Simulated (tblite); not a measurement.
Record of a relaxation.

C8H14B2.
Atom-mapped SMILES: `[BH2:1][C@:2]1([CH2:3][CH:4]=[CH2:5])[BH:6][CH2:7][CH2:8][C:9]1=[CH2:10]` (hydrogens: H11, H12 on B1; H13, H14 on C3; H15 on C4; H16, H17 on C5; H18 on B6; H19, H20 on C7; H21, H22 on C8; H23, H24 on C10)

Computed with GFN2-xTB (tblite), gas phase: L-BFGS steps from a force-field or distance-geometry start until the largest atomic force falls under 0.01 eV/Å. 8 of its 150 geometries are shown.

Step 0: E = -724.9601 eV, largest atomic force 1.962 eV/Å
```
atom  x, y, z in Å  |  force x, y, z in eV/Å
B1     -0.688   -0.270   -2.347   -0.715  -1.180   0.586
C2     -0.109   -0.147   -0.871   -0.140  -0.036  -0.144
C3      1.444    0.050   -0.891    0.265   0.809  -0.568
C4      2.042    0.324    0.456    0.431  -1.517   1.168
C5      2.417   -0.677    1.284   -0.373   1.419  -0.888
B6     -0.526   -1.457   -0.072    0.382  -0.783  -0.133
C7     -1.434   -1.098    1.165    0.323  -0.392   0.024
C8     -1.600    0.423    1.116   -0.541   0.078   0.223
C9     -0.819    0.913   -0.073    0.037   1.935  -0.081
C10    -0.778    2.221   -0.377    0.043  -0.756   0.155
H11    -0.127   -0.935   -3.139    0.183   0.467  -0.022
H12    -1.866   -0.152   -2.507    0.556   0.346   0.004
H13     1.929   -0.822   -1.355   -0.268   0.155   0.239
H14     1.674    0.930   -1.539   -0.180  -0.519   0.325
H15     2.184    1.353    0.786   -0.186  -0.268  -0.257
H16     2.296   -1.713    0.997    0.049   0.190   0.142
H17     2.854   -0.446    2.248   -0.101  -0.237  -0.179
H18    -0.155   -2.553   -0.334   -0.139   0.363   0.058
H19    -0.930   -1.407    2.114   -0.597   0.046  -0.631
H20    -2.409   -1.615    1.081    0.459   0.152   0.352
H21    -1.220    0.891    2.047   -0.309  -0.111  -0.497
H22    -2.681    0.683    0.993    0.783   0.009   0.194
H23    -1.299    2.959    0.235    0.274  -0.258  -0.361
H24    -0.211    2.564   -1.237   -0.235   0.088   0.290
```

Step 21: E = -725.2762 eV, largest atomic force 0.076 eV/Å
```
atom  x, y, z in Å  |  force x, y, z in eV/Å
B1     -0.736   -0.387   -2.259    0.002   0.024   0.005
C2     -0.108   -0.142   -0.842    0.013  -0.074  -0.013
C3      1.435    0.061   -0.914   -0.051   0.003  -0.024
C4      2.010    0.293    0.449   -0.014   0.011  -0.011
C5      2.398   -0.668    1.265    0.007   0.009  -0.004
B6     -0.476   -1.478   -0.061    0.039  -0.010  -0.020
C7     -1.410   -1.105    1.141    0.018  -0.029  -0.008
C8     -1.594    0.422    1.105   -0.007   0.006  -0.015
C9     -0.801    0.955   -0.063    0.024  -0.021  -0.040
C10    -0.744    2.238   -0.382    0.002  -0.024  -0.002
H11    -0.073   -0.843   -3.110   -0.063   0.019  -0.003
H12    -1.861   -0.133   -2.453    0.027  -0.032  -0.008
H13     1.881   -0.828   -1.363   -0.013   0.024   0.028
H14     1.651    0.918   -1.554    0.019  -0.012   0.024
H15     2.068    1.326    0.764   -0.001   0.017   0.012
H16     2.331   -1.708    0.988    0.024  -0.014  -0.022
H17     2.795   -0.461    2.243   -0.002  -0.009   0.037
H18    -0.104   -2.551   -0.337   -0.009   0.017   0.023
H19    -0.967   -1.417    2.090    0.000  -0.012   0.019
H20    -2.372   -1.620    1.093   -0.013   0.001   0.006
H21    -1.244    0.885    2.029   -0.007   0.011   0.003
H22    -2.645    0.690    0.987   -0.021   0.019   0.007
H23    -1.261    2.985    0.197    0.032   0.031  -0.010
H24    -0.184    2.586   -1.234   -0.007   0.044   0.018
```

Step 43: E = -725.2843 eV, largest atomic force 0.028 eV/Å
```
atom  x, y, z in Å  |  force x, y, z in eV/Å
B1     -0.765   -0.391   -2.259    0.004  -0.006   0.005
C2     -0.108   -0.157   -0.856    0.005   0.009   0.019
C3      1.431    0.057   -0.916    0.005  -0.002   0.003
C4      1.972    0.290    0.461   -0.007  -0.009   0.010
C5      2.409   -0.669    1.256    0.016   0.010  -0.012
B6     -0.457   -1.482   -0.048   -0.020   0.014   0.002
C7     -1.408   -1.100    1.139   -0.015   0.009   0.008
C8     -1.599    0.427    1.083    0.002  -0.002   0.004
C9     -0.793    0.950   -0.081   -0.017   0.004   0.000
C10    -0.701    2.235   -0.381    0.008  -0.012   0.013
H11    -0.125   -0.778   -3.157    0.014  -0.006  -0.012
H12    -1.910   -0.203   -2.401   -0.016   0.000  -0.001
H13     1.893   -0.829   -1.353   -0.001  -0.008  -0.009
H14     1.656    0.916   -1.550    0.001   0.003   0.002
H15     1.943    1.314    0.811    0.012  -0.005  -0.004
H16     2.427   -1.699    0.939    0.027   0.007   0.003
H17     2.765   -0.469    2.253    0.000  -0.010  -0.002
H18    -0.055   -2.551   -0.288   -0.011   0.011  -0.001
H19    -0.985   -1.402    2.099    0.000   0.001  -0.001
H20    -2.369   -1.617    1.078   -0.006  -0.006  -0.002
H21    -1.258    0.903    2.005   -0.006  -0.008   0.004
H22    -2.650    0.696    0.956    0.011  -0.018  -0.013
H23    -1.193    2.988    0.214   -0.002   0.014  -0.021
H24    -0.131    2.590   -1.223   -0.004   0.008   0.006
```

Step 64: E = -725.2976 eV, largest atomic force 0.323 eV/Å
```
atom  x, y, z in Å  |  force x, y, z in eV/Å
B1     -0.782   -0.411   -2.208    0.008   0.078   0.033
C2     -0.112   -0.156   -0.812    0.057  -0.121   0.050
C3      1.429    0.026   -0.864   -0.006   0.001  -0.094
C4      1.986    0.223    0.511   -0.224   0.115  -0.202
C5      2.688   -0.671    1.171    0.123  -0.100   0.161
B6     -0.536   -1.469   -0.021    0.070  -0.043  -0.034
C7     -1.520   -1.058    1.128    0.076  -0.102  -0.049
C8     -1.732    0.460    1.006   -0.012  -0.051   0.039
C9     -0.810    0.965   -0.075   -0.058   0.010  -0.087
C10    -0.654    2.246   -0.362   -0.013   0.041   0.030
H11    -0.136   -0.699   -3.136    0.019  -0.038  -0.039
H12    -1.944   -0.325   -2.304   -0.019   0.011  -0.037
H13     1.876   -0.854   -1.328   -0.005  -0.035   0.037
H14     1.675    0.890   -1.484   -0.025   0.054   0.028
H15     1.738    1.163    0.980   -0.047   0.120   0.021
H16     2.947   -1.617    0.735    0.052  -0.151  -0.035
H17     3.036   -0.491    2.174    0.054  -0.025   0.022
H18    -0.163   -2.552   -0.260   -0.004   0.052   0.052
H19    -1.072   -1.310    2.093   -0.033   0.020   0.031
H20    -2.461   -1.613    1.095   -0.020   0.081   0.040
H21    -1.515    0.975    1.940    0.027   0.027   0.115
H22    -2.769    0.692    0.759   -0.023   0.003  -0.105
H23    -1.165    3.010    0.197   -0.047   0.077   0.040
H24    -0.017    2.594   -1.156    0.048  -0.020  -0.016
```

Step 85: E = -725.3275 eV, largest atomic force 0.083 eV/Å
```
atom  x, y, z in Å  |  force x, y, z in eV/Å
B1     -0.787   -0.396   -2.182    0.002  -0.007   0.008
C2     -0.141   -0.192   -0.761   -0.032   0.011   0.011
C3      1.397   -0.028   -0.815   -0.008   0.010  -0.018
C4      1.982    0.100    0.554    0.071  -0.022   0.038
C5      2.961   -0.652    1.024   -0.013   0.040  -0.026
B6     -0.577   -1.463    0.079   -0.028  -0.018  -0.007
C7     -1.627   -1.014    1.154   -0.002   0.010   0.008
C8     -1.891    0.481    0.900   -0.018  -0.001   0.006
C9     -0.843    0.963   -0.072   -0.048   0.016   0.003
C10    -0.599    2.243   -0.306    0.015   0.000   0.015
H11    -0.118   -0.675   -3.100   -0.010  -0.019   0.005
H12    -1.941   -0.265   -2.326    0.016  -0.004   0.021
H13     1.836   -0.884   -1.326    0.012   0.003  -0.005
H14     1.638    0.871   -1.386    0.031   0.027  -0.021
H15     1.554    0.880    1.173    0.005  -0.039  -0.052
H16     3.419   -1.433    0.437   -0.043   0.021  -0.005
H17     3.362   -0.509    2.012    0.002  -0.022   0.043
H18    -0.146   -2.540   -0.049    0.016  -0.017  -0.013
H19    -1.200   -1.166    2.150   -0.004   0.044   0.002
H20    -2.554   -1.591    1.154    0.009   0.006  -0.003
H21    -1.863    1.073    1.818   -0.025  -0.032  -0.033
H22    -2.880    0.622    0.453    0.042  -0.010   0.011
H23    -1.127    3.022    0.220    0.007  -0.003   0.003
H24     0.132    2.572   -1.025    0.002   0.006   0.010
```

Step 106: E = -725.3427 eV, largest atomic force 0.048 eV/Å
```
atom  x, y, z in Å  |  force x, y, z in eV/Å
B1     -0.817   -0.450   -2.123    0.000  -0.003  -0.008
C2     -0.134   -0.172   -0.736    0.006  -0.010   0.004
C3      1.401   -0.009   -0.817    0.004  -0.007  -0.010
C4      2.003    0.052    0.551    0.008   0.013  -0.029
C5      3.047   -0.653    0.946   -0.020  -0.008   0.012
B6     -0.573   -1.438    0.121    0.010  -0.002  -0.014
C7     -1.654   -0.970    1.158    0.001   0.015  -0.007
C8     -1.989    0.483    0.780   -0.017   0.023  -0.010
C9     -0.843    0.986   -0.059   -0.018  -0.028  -0.004
C10    -0.534    2.264   -0.199    0.007  -0.003   0.007
H11    -0.189   -0.829   -3.032    0.029  -0.011  -0.009
H12    -1.969   -0.292   -2.248   -0.012   0.001  -0.011
H13     1.834   -0.843   -1.371   -0.011   0.001  -0.004
H14     1.640    0.910   -1.359   -0.002  -0.001   0.021
H15     1.515    0.733    1.235   -0.002   0.020   0.013
H16     3.557   -1.331    0.283    0.002  -0.039  -0.028
H17     3.441   -0.586    1.945    0.012   0.025   0.013
H18    -0.122   -2.510    0.021    0.000   0.015   0.009
H19    -1.207   -1.002    2.157   -0.004   0.019  -0.001
H20    -2.549   -1.591    1.222    0.005   0.012   0.003
H21    -2.160    1.124    1.646    0.002  -0.019   0.009
H22    -2.897    0.509    0.172   -0.003  -0.020   0.015
H23    -1.087    3.034    0.317    0.030  -0.010  -0.010
H24     0.272    2.601   -0.830   -0.025   0.015   0.036
```

Step 128: E = -725.3498 eV, largest atomic force 0.017 eV/Å
```
atom  x, y, z in Å  |  force x, y, z in eV/Å
B1     -0.804   -0.484   -2.135    0.001   0.005   0.005
C2     -0.141   -0.154   -0.750   -0.005  -0.003   0.012
C3      1.394    0.021   -0.840   -0.006  -0.002   0.001
C4      2.009    0.092    0.521    0.004  -0.002  -0.001
C5      2.991   -0.684    0.939    0.009  -0.007  -0.009
B6     -0.552   -1.423    0.121    0.004   0.003  -0.004
C7     -1.630   -0.961    1.165    0.008  -0.008  -0.013
C8     -2.008    0.472    0.758    0.003  -0.003   0.002
C9     -0.854    0.992   -0.058    0.000  -0.001   0.005
C10    -0.525    2.271   -0.134    0.000  -0.002  -0.009
H11    -0.162   -0.950   -2.993    0.001   0.006  -0.003
H12    -1.944   -0.291   -2.312   -0.005   0.009   0.012
H13     1.824   -0.812   -1.396    0.008   0.000   0.002
H14     1.617    0.942   -1.385    0.004  -0.001   0.003
H15     1.584    0.838    1.180    0.003   0.014   0.000
H16     3.431   -1.433    0.300    0.002  -0.009   0.004
H17     3.406   -0.604    1.930   -0.008   0.004  -0.001
H18    -0.082   -2.487    0.029   -0.005   0.008   0.007
H19    -1.159   -0.949    2.153   -0.012  -0.002  -0.006
H20    -2.507   -1.603    1.267    0.012   0.006   0.006
H21    -2.216    1.117    1.613   -0.011   0.004   0.002
H22    -2.903    0.455    0.132   -0.006  -0.007  -0.008
H23    -1.080    3.025    0.401    0.007  -0.010   0.001
H24     0.299    2.630   -0.727   -0.007   0.001  -0.007
```

Step 149: E = -725.3513 eV, largest atomic force 0.008 eV/Å
```
atom  x, y, z in Å  |  force x, y, z in eV/Å
B1     -0.809   -0.468   -2.131    0.002   0.001   0.001
C2     -0.134   -0.152   -0.749    0.001   0.000  -0.003
C3      1.400    0.030   -0.851    0.002  -0.002   0.001
C4      2.022    0.118    0.505    0.003  -0.002   0.001
C5      2.953   -0.702    0.957   -0.005   0.005   0.000
B6     -0.532   -1.424    0.122   -0.002   0.000   0.002
C7     -1.611   -0.971    1.167   -0.001   0.001   0.002
C8     -2.001    0.459    0.761   -0.003  -0.002   0.001
C9     -0.851    0.989   -0.054   -0.002  -0.006   0.003
C10    -0.532    2.269   -0.138   -0.003  -0.002   0.002
H11    -0.177   -0.929   -3.000    0.002   0.006  -0.002
H12    -1.948   -0.263   -2.295    0.002  -0.006   0.001
H13     1.829   -0.809   -1.399    0.002  -0.001  -0.001
H14     1.617    0.946   -1.407    0.004  -0.004  -0.001
H15     1.646    0.915    1.133    0.001  -0.002  -0.001
H16     3.345   -1.504    0.352   -0.003   0.000   0.001
H17     3.368   -0.608    1.947    0.001  -0.001  -0.004
H18    -0.056   -2.485    0.027    0.002  -0.001   0.002
H19    -1.141   -0.953    2.156    0.007  -0.003  -0.002
H20    -2.482   -1.621    1.272   -0.004   0.006  -0.001
H21    -2.222    1.101    1.613   -0.001   0.005   0.001
H22    -2.893    0.431    0.129   -0.006   0.000  -0.003
H23    -1.088    3.021    0.399    0.002   0.002   0.000
H24     0.285    2.630   -0.738   -0.003   0.005   0.003
```

**Question.** Summarise the path.

**Answer.** The energy falls by 0.3913 eV from step 0 to step 149; nine tenths of that is first reached at step 74. It rises by more than 0.2 meV at step 64. The largest force goes from 1.962 to 0.008 eV/Å. Among the bonds C4=C5 changes most, from 1.353 to 1.320 Å; the atoms move by 0.533 Å rms after alignment.

**Question.** Follow the three bonds and two angles with the largest change from start to end.

**Answer.** 
```
step  E above end (eV)  largest force (eV/Å)  C4=C5 (Å)  C8–H22 (Å)  B1–H12 (Å)  B6–C7–H20 (°)  C2–C9–C8 (°)
   0            0.3913                 1.962      1.353       1.119       1.194          110.0         115.8
   6            0.0934                 0.130      1.319       1.092       1.172          113.0         113.1
  13            0.0805                 0.061      1.320       1.092       1.170          112.6         112.3
  19            0.0768                 0.058      1.320       1.092       1.168          112.3         112.4
  26            0.0721                 0.053      1.320       1.093       1.168          112.3         112.6
  32            0.0692                 0.034      1.320       1.092       1.170          112.0         112.4
  39            0.0676                 0.028      1.320       1.092       1.171          111.9         112.5
  45            0.0665                 0.049      1.320       1.092       1.169          112.1         112.6
  52            0.0633                 0.055      1.321       1.093       1.170          112.7         112.4
  58            0.0596                 0.076      1.320       1.091       1.171          112.9         112.3
  65            0.0503                 0.102      1.321       1.092       1.170          112.9         112.5
  71            0.0417                 0.110      1.321       1.093       1.168          114.1         112.2
  78            0.0323                 0.105      1.319       1.093       1.171          114.0         111.9
  84            0.0245                 0.058      1.320       1.093       1.170          114.6         111.7
  91            0.0214                 0.048      1.320       1.092       1.169          114.7         111.6
  97            0.0177                 0.074      1.321       1.094       1.169          115.0         111.3
 104            0.0098                 0.066      1.320       1.094       1.169          115.6         110.8
 110            0.0071                 0.081      1.319       1.093       1.170          116.0         110.4
 117            0.0047                 0.041      1.319       1.093       1.170          116.2         110.2
 123            0.0021                 0.034      1.320       1.094       1.169          116.1         110.4
 130            0.0014                 0.020      1.320       1.093       1.169          116.3         110.2
 136            0.0009                 0.021      1.320       1.094       1.170          116.3         110.3
 143            0.0003                 0.020      1.320       1.094       1.169          116.3         110.2
 149            0.0000                 0.008      1.320       1.093       1.169          116.1         110.1
```

The cost below is that of the whole relaxation. Time: 0.98 s of wall time. Hardware: an AMD EPYC 9R45 with one thread, no GPU, shared host with 192 logical CPUs at a one-minute load of 204.
